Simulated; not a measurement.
One change: `OCB[SiH2]F` becomes `BCB[SiH2]F`.

PBE0-D4/def2-TZVP geometries, multiplicity 1. Each molecule was computed in one conformer, which needn't be the lowest. `OCB[SiH2]F` holds a close contact that its SMILES doesn't draw: H···B 1.47 Å.

```json
{"property": "HOMO–LUMO gap (B3LYP/def2-TZVPP) / eV", "`OCB[SiH2]F`": "6.89"}
{"property": "HOMO–LUMO gap (PBE/def2-TZVPP) / eV", "`OCB[SiH2]F`": "5.01"}
{"property": "size of the dipole moment (ωB97M-V/def2-TZVPP) / D", "`OCB[SiH2]F`": "2.04"}
{"property": "HOMO energy (ωB97M-V/def2-TZVPP) / eV", "`OCB[SiH2]F`": "-10.43"}
{"property": "LUMO energy (PBE0/def2-TZVPP) / eV", "`OCB[SiH2]F`": "-0.92"}
{"property": "HOMO energy (B3LYP/def2-TZVPP) / eV", "`OCB[SiH2]F`": "-7.99"}
```

(1) Give the same properties after the change, and the shifts. (An estimate is asked.)

## Answers

(1) The program gave:
```
                                          property  `BCB[SiH2]F`  shift
             HOMO–LUMO gap (B3LYP/def2-TZVPP) / eV          5.31  -1.58
               HOMO–LUMO gap (PBE/def2-TZVPP) / eV          3.49  -1.52
size of the dipole moment (ωB97M-V/def2-TZVPP) / D          1.97  -0.07
             HOMO energy (ωB97M-V/def2-TZVPP) / eV        -10.23   0.20
                LUMO energy (PBE0/def2-TZVPP) / eV         -2.39  -1.47
               HOMO energy (B3LYP/def2-TZVPP) / eV         -7.89   0.10
```

With PBE0 the HOMO rises by 0.12 eV and the LUMO falls by 1.47 eV, so the gap narrows by about 1.59 eV. PBE moves the HOMO by 0.01 eV and ωB97M-V by 0.20 eV. The zero-point energy changes by 16.2 kJ/mol with +3 modes. Dipoles are sizes alone; their direction can turn.

Positive LUMOs are unbound, so they and the gaps depend on the basis.

B3LYP here is the variant with VWN-RPA as its local correlation; programs differ in this.

Wall times of runs on species here (11 to 12 atoms): PBE0-D4/def2-TZVPP single point (2 runs), 1.9 to 2.1 s each; B97M-V/def2-TZVPP single point (2 runs), 4.4 to 6.5 s each; wB97M-V/def2-TZVPP single point (2 runs), 6.5 to 9 s each; PBE0-D4/def2-TZVP relaxation (2 runs), 17 to 31 s each; PBE0-D4/def2-TZVP vibrational analysis (2 runs), 87 s to 1.9 min each. They ran on 4 threads of Arm Neoverse V2 or Intel Xeon 6975P-C (where recorded). Some hosts were shared, so the times are rough. The program was a development build.
